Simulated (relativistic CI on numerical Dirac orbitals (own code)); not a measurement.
**Radial parameters of Ac48+**

Calculated at this level of theory: Dirac-Coulomb-Breit CI, orbitals from a KLI potential per configuration, QED by a radiative potential, unscaled Slater integrals (own radial code, finite nucleus).

Slater integrals F^k, G^k are unscaled and averaged over j, outside the closed core [Ar] 3d10; ζ comes from projecting the Hamiltonian with its Breit term on Σ l·s of the shell.

- 4s²4p⁶4d⁵: F^2(4d,4d) = 307130, F^4(4d,4d) = 209260, ζ(4d) = 155920 cm⁻¹; <r>(4d) = 0.325, <r^2>(4d) = 0.1209 (bohr units).
- 4s²4p⁶4d⁴4f: F^2(4d,4d) = 306960, F^4(4d,4d) = 209140, ζ(4d) = 155750, F^2(4d,4f) = 310370, F^4(4d,4f) = 201320, G^1(4d,4f) = 304720, G^3(4d,4f) = 214480, G^5(4d,4f) = 158940, ζ(4f) = 31612 cm⁻¹; <r>(4d) = 0.3252, <r^2>(4d) = 0.121, <r>(4f) = 0.2996, <r^2>(4f) = 0.1014 (bohr units).
- 4s²4p⁵4d⁶: ζ(4p) = 1.2873e+06, F^2(4d,4d) = 307060, F^4(4d,4d) = 209210, F^2(4p,4d) = 307010, G^1(4p,4d) = 378370, G^3(4p,4d) = 242750, ζ(4d) = 155450 cm⁻¹; <r>(4p) = 0.3247, <r^2>(4p) = 0.1197, <r>(4d) = 0.325, <r^2>(4d) = 0.1209 (bohr units).

Problem. Give the Racah parameters of the d shell in 4s²4p⁶4d⁵.

Solution. B = F²/49 − 5F⁴/441 = 3895 cm⁻¹ and C = 35F⁴/441 = 16608 cm⁻¹.

Averages of the first 9 configurations, taken without configuration mixing, which lowers the lowest level and can move excited configurations by several eV; other configurations of the list can lie among them:

```
 Configuration  Parity  States  Average energy above the lowest level (eV)
     4s²4p⁶4d⁵    even     252                                        99.9
   4s²4p⁶4d⁴4f     odd    2940                                       394.3
     4s²4p⁵4d⁶     odd    1260                                       442.5
    4s4p⁶4d⁵4f     odd    7056                                      1051.2
        4p⁶4d⁷    even     120                                      1425.1
        4p⁵4d⁸     odd     270                                      1763.6
  4s²4p⁶4d³5s²    even     120                                      1699.8
4s²4p⁶4d²4f5s²     odd     630                                      1992.8
 4s4p⁶4d³4f5s²     odd    3360                                      2650.7
```

Time and hardware: the run behind this took 1.2 s (wall time) on one thread of Arm Neoverse V1. The host was shared with other jobs, which can slow a run.
